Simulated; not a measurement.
```yaml
crystal:
  periodic: [false, false, false]
  atoms:
    - {symbol: Cu, position_ang: [0.006803, -0.025568, -2.379618]}
    - {symbol: C, position_ang: [0.178523, -0.148701, -0.542291]}
    - {symbol: N, position_ang: [0.899283, 0.701007, 0.338676]}
    - {symbol: C, position_ang: [1.478357, 1.924662, -0.142576]}
    - {symbol: C, position_ang: [0.498036, 0.491977, 1.654281]}
    - {symbol: C, position_ang: [-0.362877, -0.573595, 1.663152]}
    - {symbol: N, position_ang: [-0.492511, -1.023872, 0.353229]}
    - {symbol: C, position_ang: [-1.571292, -1.851542, -0.110818]}
    - {symbol: H, position_ang: [0.686127, 2.679646, -0.394498]}
    - {symbol: H, position_ang: [2.165051, 2.347580, 0.616625]}
    - {symbol: H, position_ang: [2.034588, 1.715379, -1.076282]}
    - {symbol: H, position_ang: [0.903260, 1.073142, 2.487368]}
    - {symbol: H, position_ang: [-0.837714, -1.084271, 2.505698]}
    - {symbol: H, position_ang: [-1.258945, -2.356568, -1.044911]}
    - {symbol: H, position_ang: [-1.831177, -2.607435, 0.656008]}
    - {symbol: H, position_ang: [-2.479582, -1.238517, -0.356881]}
    - {symbol: F, position_ang: [-0.015914, -0.023332, -4.227161]}
basis:
  gaussian: {orbitals: def2-TZVPD, initial_orbitals: start.molden}
total_charge: -1
magnetization: {spin_polarized: true, initial_magnetization: 1}
hamiltonian: {xc: pbe0, dispersion: d4}
scf: {omitted_lower_state_checks: [starts]}
output: {orbitals: {seedname: orbitals}}
```

The file start.molden holds the orbitals of an earlier run on this structure, at another level or in another basis.

```sh
$ dft run in.yaml --threads 4 --pin off --events-out ev --progress --plain --max-ram 4787MiB
```

Question: Does this run fit into the memory that it is given?

Answer: No. It has 419 basis functions, and the program plans for 6 GiB where 5 GiB are given.

Time and hardware: the PBE0-D4/def2-TZVPD single point behind this (17 atoms in its input) lasted 9 s of wall time on 4 threads of Intel Xeon Platinum 8259CL. The host was shared, and the program was a development build.
